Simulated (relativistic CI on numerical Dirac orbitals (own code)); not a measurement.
# Radial parameters of Db LXXIV

Computed by Dirac-Coulomb-Breit CI, orbitals from a KLI potential per configuration, model QED (radiative potential, 1s self-energy scaled to tabulated hydrogen-like ionisation energies), unscaled Slater integrals (own radial code, finite nucleus).

Slater integrals F^k, G^k are unscaled and averaged over j, outside the closed core [Ar] 3d10; ζ comes from projecting the Hamiltonian with its Breit term on Σ l·s of the shell.

- 4s2 4p2: F^2(4p,4p) = 401220, ζ(4p) = 3.53e+06 cm⁻¹; <r>(4p) = 0.2468, <r^2>(4p) = 0.06951 (bohr units).
- 4s2 4p 4d: ζ(4p) = 3.5329e+06, F^2(4p,4d) = 397800, G^1(4p,4d) = 483780, G^3(4p,4d) = 311010, ζ(4d) = 399740 cm⁻¹; <r>(4p) = 0.2468, <r^2>(4p) = 0.06953, <r>(4d) = 0.2464, <r^2>(4d) = 0.06964 (bohr units).
- 4s 4p3: F^2(4p,4p) = 401230, G^1(4s,4p) = 521390, ζ(4p) = 3.528e+06 cm⁻¹; <r>(4s) = 0.2337, <r^2>(4s) = 0.06182, <r>(4p) = 0.2468, <r^2>(4p) = 0.0695 (bohr units).

Averages of the first 10 configurations, taken without configuration mixing, which lowers the lowest level and can move excited configurations by several eV; other configurations of the list can lie among them:

```json
{"Configuration": "4s2 4p2", "Parity": "even", "States": "15", "Average energy above the lowest level (eV)": "873.2"}
{"Configuration": "4s2 4p 4d", "Parity": "odd", "States": "60", "Average energy above the lowest level (eV)": "1443.2"}
{"Configuration": "4s 4p3", "Parity": "odd", "States": "40", "Average energy above the lowest level (eV)": "1503.8"}
{"Configuration": "4s2 4d2", "Parity": "even", "States": "45", "Average energy above the lowest level (eV)": "2018.7"}
{"Configuration": "4s2 4p 4f", "Parity": "even", "States": "84", "Average energy above the lowest level (eV)": "1804.9"}
{"Configuration": "4p4", "Parity": "even", "States": "15", "Average energy above the lowest level (eV)": "2152.7"}
{"Configuration": "4s 4p2 4d", "Parity": "even", "States": "300", "Average energy above the lowest level (eV)": "2066.1"}
{"Configuration": "4s2 4f2", "Parity": "even", "States": "91", "Average energy above the lowest level (eV)": "2739.1"}
{"Configuration": "4s 4p2 4f", "Parity": "odd", "States": "420", "Average energy above the lowest level (eV)": "2427.9"}
{"Configuration": "4p2 4d2", "Parity": "even", "States": "675", "Average energy above the lowest level (eV)": "3267.1"}
```

Cost: the run behind this took 1.4 s of wall time on one thread (processor not recorded).
